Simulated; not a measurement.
Problem. Ds, 110 electrons, occupied as [Hg] 5f14 6p5.75 6d9 7s1.25 (fractional occupations, a model configuration). All-electron calculation, scalar-relativistic Kohn-Sham, exchange-only B88, spin-polarised, spherical densities, point nucleus; open shells are filled with parallel spins first (spin-orbit coupling, left out, can overturn this in heavy ions). Program: a radial shooting solver on a logarithmic mesh with Libxc functionals. Some entries of the table are withheld. Estimate them.

| orbital | occ. | eigenvalue (eV) | <r^2> (bohr^2) | <1/r> (bohr^-1) |
|---|---|---|---|---|
| 1s up | 1 | -184247.4 | 0.0001479 | 182.8 |
| 1s down | 1 | -184247.4 | 0.0001479 | 182.8 |
| 2s up | 1 | -37178.62 | 0.002160 | 42.98 |
| 2s down | 1 | -37178.58 | 0.002160 | 42.98 |
| 2p up | 3 | -28084.03 | 0.002233 | 30.60 |
| 2p down | 3 | -28083.98 | 0.002233 | 30.60 |
| 3s up | 1 | -9900.821 | 0.01406 | 15.30 |
| 3s down | 1 | -9900.793 | 0.01406 | 15.30 |
| 3p up | 3 | -7473.397 | 0.01680 | 11.96 |
| 3p down | 3 | -7473.369 | 0.01680 | 11.96 |
| 3d up | 5 | -5984.522 | 0.01431 | 10.80 |
| 3d down | 5 | -5984.485 | 0.01431 | 10.80 |
| 4s up | 1 | -2791.776 | 0.06297 | 6.673 |
| 4s down | 1 | -2791.725 | 0.06297 | 6.673 |
| 4p up | 3 | -2008.056 | 0.07957 | 5.423 |
| 4p down | 3 | -2008.007 | 0.07957 | 5.423 |
| 4d up | 5 | -1441.298 | 0.08583 | 4.857 |
| 4d down | 5 | -1441.241 | 0.08583 | 4.857 |
| 4f up | 7 | -906.8970 | 0.07806 | 4.502 |
| 4f down | 7 | -906.8439 | 0.07805 | 4.502 |
| 5s up | 1 | -705.4268 | 0.2449 | 3.144 |
| 5s down | 1 | -705.3163 | 0.2449 | 3.144 |
| 5p up | 3 | -446.8527 | 0.3295 | 2.567 |
| 5p down | 3 | -446.7506 | 0.3294 | 2.567 |
| 5d up | 5 | -242.6099 | 0.4267 | 2.186 |
| 5d down | 5 | -242.4899 | 0.4265 | 2.186 |
| 6s up | 1 | -119.4901 | 1.049 | 1.406 |
| 6s down | 1 | -119.0255 | 1.046 | 1.408 |
| 5f up | 7 | -55.5262 | 0.6618 | 1.729 |
| 5f down | 7 | -55.2928 | 0.6589 | 1.731 |
| 6p up | 3 | -52.6927 | 1.695 | 1.067 |
| 6p down | 2.75 | -51.9212 | 1.685 | 1.070 |
| 7s up | 1 | -7.9272 | 7.854 | 0.4842 |
| 7s down | 0.25 | -6.8862 | 8.206 | 0.4766 |
| 6d up | 5 | -5.6119 | (1) | 0.6766 |
| 6d down | 4 | -4.5465 | (2) | 0.6756 |

Solution. 
(1) 6d up <r^2> (bohr^2): 4.441
(2) 6d down <r^2> (bohr^2): 4.550

Run time: the run behind this took 0.43 s on one thread (processor not recorded).
